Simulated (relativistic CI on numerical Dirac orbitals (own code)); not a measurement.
Computed by Dirac-Coulomb-Breit CI, KLI orbitals optimised for each configuration, model QED (radiative potential, 1s self-energy scaled to tabulated hydrogen-like ionisation energies), unscaled Slater integrals (own radial code, finite nucleus).

The strongest absorption lines from the ground level of an ion, among the configurations computed and to levels below about 37500 eV (vacuum wavelength in Å, gf): 0.3429 (0.055), 0.3527 (0.061), 0.3555 (0.00011), 0.4295 (0.16), 0.4645 (0.00059), 0.4688 (0.27), 1.4479 (0.52), 34.675 (0.0057).

Task: Which ion is it?
A. Ac⁸⁵⁺
B. Db¹⁰¹⁺
C. Db⁹⁹⁺
D. Bk⁹³⁺

Result: B. Db¹⁰¹⁺ has 4 electrons and the ground level 2s2 1S_0; the strongest line goes to 2s 2p 1P°_1. The pattern of lines fixes the number of electrons, and along that sequence the line energies rise steadily with the charge (about as its square where n changes within one kind of shell, about linearly where n is kept but much faster in heavy ions where fine structure, which grows about as Z⁴, sets the gap, and irregularly where shells cross), which fixes Z. Configurations outside the model, such as inner-shell arrays, can give stronger lines. At this charge energies of transitions that change n are usually good to better than 1 %, and those within a shell (Δn = 0) to a few per cent.

LS names give the leading component of a level, which can be under half, so a name can repeat, a term be missing and a line seem to break the LS rules.

Cost: the calculation behind this took 0.93 s on one thread (processor not recorded).
